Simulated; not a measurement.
The numbers below are computed, except where a source is named.
Species: Th86+. Configuration: [He] 2s2 (the NIST ground configuration). Code: a radial shooting solver on a logarithmic mesh with Libxc functionals. Model: non-relativistic Kohn-Sham, LDA (Slater exchange, Perdew-Wang correlation), spin-unpolarised, spherical densities, point nucleus; relativity is left out, which matters for an element this heavy.

Unscreened Slater integrals over Kohn-Sham orbitals (hartree).

\begin{tabular}{lr}
integral & value \\ \hline
F0(2s,2s) & 13.308 \\
F0(2s,1s) & 18.579 \\
G0(2s,1s) & 1.9217 \\
F0(1s,1s) & 55.949 \\
\end{tabular}

Cost: the calculation behind this took 0.02 s of wall time on one thread (processor not recorded).
